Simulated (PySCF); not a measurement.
## Finite-field polarisability of Br+ (bromine, charge +1)

[Ar] 3d10 4s2 4p4, high-spin 3P determinant. Calculation: PySCF 2.14, in ANO-RCC-VTZP; the spin-free X2C one-electron Hamiltonian (Gaussian nucleus). Frozen: [Ar] 3d10. Energy changes in a uniform field (μhartree):

```csv
axis,F (au),HF,MP2,CCSD,CCSD(T)
x,0.0042,-101.554,-101.306,-101.093,-101.076
x,0.0084,-406.244,-405.252,-404.399,-404.333
y,0.0041,-101.129,-101.603,-101.444,-101.555
y,0.0082,-404.569,-406.465,-405.832,-406.275
```

By symmetry the remaining axis equals x.

(1) Derive α along x at CCSD(T) from the two fields.

(2) And the mean polarisability at each level?

The basis has no added diffuse functions, which lowers α.

Results:

(1) With ΔE = −αF²/2 − γF⁴/24, α = −(16 ΔE(F) − ΔE(2F))/(6F²) = 11.46 bohr³.

(2) The components xx, yy, zz at CCSD(T) are 11.46, 12.08, 11.46, the third axis being equal by symmetry to one of the two computed. Means: HF 11.69, MP2 11.69, CCSD 11.66, CCSD(T) 11.67 bohr³.
